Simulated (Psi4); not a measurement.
C3H6O3 (SMILES OCC1OCO1), singlet, geometry from GFN2-xTB.

Input for Psi4:
```
memory 2 GB

molecule {
0 1
  O    -2.25315867    0.43964156    0.21651823
  C    -1.27266184   -0.50302096   -0.11343080
  C     0.07999519   -0.11940556    0.48543216
  O     0.69544396    0.98144217   -0.17428804
  C     1.76116687    0.10858399   -0.47526530
  O     1.14363768   -0.99334522    0.15402663
  H    -1.95155526    1.30815283   -0.07800968
  H    -1.16053313   -0.60553119   -1.20187779
  H    -1.58810369   -1.46008657    0.30665503
  H    -0.01365365    0.05058471    1.56949947
  H     2.70308269    0.40414818    0.00664473
  H     1.91237805   -0.03612108   -1.55338269
}

set basis def2-svpd
set freeze_core true

energy('mp2')
print_variables()
```

**Question.** Predict the total energy from MP2/def2-SVPD run with Psi4 1.11.

**Answer.** -342.3860 Eh

**Question.** Give the MP2 correlation energy at the level MP2/def2-SVPD.

**Answer.** -0.9958 Eh

**Question.** What is the computed nuclear repulsion energy (MP2/def2-SVPD)?

**Answer.** 257.3669 Eh

**Question.** Estimate the number of basis functions that MP2/def2-SVPD returns for this input.

**Answer.** 177
